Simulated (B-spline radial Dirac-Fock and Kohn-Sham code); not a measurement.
**Photoelectron lines of Rb⁶⁺ at Cr Kα (5414.7 eV)**

System: the Rb⁶⁺ ion, 1s2 2s2 2p6 3s2 3p6 3d10 4s2 4p1.

These are calculated numbers from a radial atomic solver; the model is independent-particle photoionisation in a Dirac-Hartree-Slater potential with a Latter tail, all multipoles, thresholds from Dirac-Fock ΔSCF. The asymmetry parameter β is from the dipole term alone. Kinetic energies are from the vacuum level. Open shells are spread statistically over j, without multiplet splitting.

The last column is dσ/dΩ = σ/(4π) · [1 − (β/2) P₂(cos θ)] at θ = 0° from the beam of unpolarised light.

| subshell | electrons | binding (eV) | kinetic (eV) | σ (kb) | β | dσ/dΩ (kb/sr) |
| --- | --- | --- | --- | --- | --- | --- |
| L1 (2s) | 2 | 2173.9 | 3240.8 | 11.6 | 2.00 | ≈ 0 |
| L2 (2p1/2) | 2 | 1967.9 | 3446.8 | 8.78 | 1.35 | 0.228 |
| L3 (2p3/2) | 4 | 1908.1 | 3506.6 | 16.0 | 1.38 | 0.398 |
| M1 (3s) | 2 | 425.3 | 4989.4 | 2.00 | 2.00 | ≈ 0 |
| M2 (3p1/2) | 2 | 350.2 | 5064.5 | 1.18 | 1.28 | 0.0338 |
| M3 (3p3/2) | 4 | 340.9 | 5073.8 | 2.16 | 1.31 | 0.0596 |
| M4 (3d3/2) | 4 | 210.7 | 5204.0 | 0.237 | 0.70 | 0.0122 |
| M5 (3d5/2) | 6 | 209.2 | 5205.5 | 0.337 | 0.68 | 0.0176 |
| N1 (4s) | 2 | 115.0 | 5299.7 | 0.352 | 2.00 | ≈ 0 |
| N2 (4p1/2) | 0.33 | 98.15 | 5316.6 | 0.0311 | 1.27 | 0.000903 |
| N3 (4p3/2) | 0.67 | 96.82 | 5317.9 | 0.0574 | 1.29 | 0.00161 |

Branching ratios of the spin-orbit partners (statistical value in brackets): 2p 1.82 (2.00), 3p 1.83 (2.00), 3d 1.42 (1.50), 4p 1.85 (2.00).
